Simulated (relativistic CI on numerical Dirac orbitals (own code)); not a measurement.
**Crystal-field levels of Md3+, 5f12**

Calculated by Dirac-Coulomb-Breit CI, orbitals from a KLI potential per configuration, model QED, valence Slater integrals scaled by 0.85, one configuration in a parametric crystal field (own radial code).

Field parameters in Wybourne normalisation; cubic f-shell fields have B⁴₄ = √(5/14) B⁴₀ and B⁶₄ = −√(7/2) B⁶₀. The field is a parameter set, without covalency.

S and J are read from ⟨S²⟩ = S(S + 1) and ⟨J²⟩ = J(J + 1) of each level; they are not fictitious spins.

Oh, B40 = -3590, B60 = 1520 cm⁻¹, the lowest 10 levels:

```
E (cm⁻¹)  Degeneracy  Irrep     S     J
     0.0           1     A2  0.98  5.99
     302           3     T2  0.98  5.97
     582           2      E  0.98  5.95
    1260           3     T1  0.97  5.95
    1311           1     A1  0.96  5.89
    1562           3     T2  0.98  6.00
    3625           1     A1  0.73  4.16
    4451           3     T1  0.75  4.08
    5105           2      E  0.76  4.06
    5114           3     T2  0.75  4.04
```

D4h, B20 = 4380, B40 = -3210, B44 = -3120, B60 = 1880, B64 = 940 cm⁻¹, the lowest 10 levels:

```csv
E (cm⁻¹),Degeneracy,Irrep,S,J
0.0,1,B1,0.97,5.92
69.8,2,E,0.98,5.94
131,1,A1,0.98,5.96
772,1,B2,0.98,5.97
970,2,E,0.97,5.93
1647,1,A2,0.97,5.89
1663,1,A1,0.96,5.82
2473,1,B1,0.98,5.99
2483,1,B2,0.98,5.99
2638,2,E,0.97,5.94
```

D3h, B20 = 2510, B40 = -450, B60 = -1350, B66 = -290 cm⁻¹, the lowest 16 levels:

| E (cm⁻¹) | Degeneracy | S | J |
| --- | --- | --- | --- |
| 0.0 | 1 | 0.98 | 5.98 |
| 127 | 2 | 0.98 | 5.98 |
| 432 | 2 | 0.98 | 5.99 |
| 703 | 1 | 0.98 | 5.99 |
| 783 | 1 | 0.98 | 5.99 |
| 902 | 2 | 0.98 | 5.98 |
| 1065 | 2 | 0.98 | 6.00 |
| 1679 | 1 | 0.98 | 6.00 |
| 1679 | 1 | 0.98 | 6.00 |
| 4336 | 2 | 0.75 | 4.03 |
| 4391 | 2 | 0.74 | 4.02 |
| 4467 | 2 | 0.74 | 4.02 |
| 4570 | 1 | 0.75 | 4.02 |
| 4600 | 1 | 0.74 | 4.02 |
| 4637 | 1 | 0.75 | 4.01 |
| 14601 | 2 | 0.65 | 2.12 |

D4h, B20 = -2310, B40 = 1950, B44 = -3040, B60 = -700, B64 = -210 cm⁻¹, the lowest 16 levels:

```tsv
E (cm⁻¹)	Degeneracy	Irrep	S	J
0.0	2	E	0.98	5.97
128	1	B1	0.98	5.97
147	1	B2	0.98	5.98
177	1	A1	0.98	5.96
419	1	A2	0.98	5.98
616	2	E	0.98	5.98
746	1	B1	0.98	5.99
1429	1	B2	0.97	5.91
1461	2	E	0.97	5.94
1487	1	A1	0.98	5.97
3856	1	B1	0.74	4.04
3997	2	E	0.74	4.02
4212	1	A1	0.74	4.00
4664	1	A2	0.74	4.03
4797	1	B2	0.76	4.14
4894	2	E	0.76	4.12
```

Oh, B40 = 3560, B60 = 1690 cm⁻¹, the lowest 10 levels:

```csv
E (cm⁻¹),Degeneracy,Irrep,S,J
0.0,1,A1,0.97,5.89
343,3,T1,0.98,5.95
433,1,A2,0.98,6.00
501,3,T2,0.98,5.99
1534,2,E,0.98,5.99
1574,3,T2,0.98,5.99
3912,3,T2,0.73,4.01
4800,1,A1,0.74,4.15
4923,3,T1,0.76,4.07
5050,2,E,0.77,4.00
```

The next free-ion level lies 3660 cm⁻¹ above the lowest; the field splits the ground level into components whose J stays near 6 as long as their spread is small against that gap.

Levels of this model without a field, named by their leading LS term: 3H_6 0, 3F_4 3660, 1D_2 14291, 3H_5 15202, 3H_4 19080, 3F_3 20116, 3P_2 30590, 3P_0 31834 cm⁻¹.
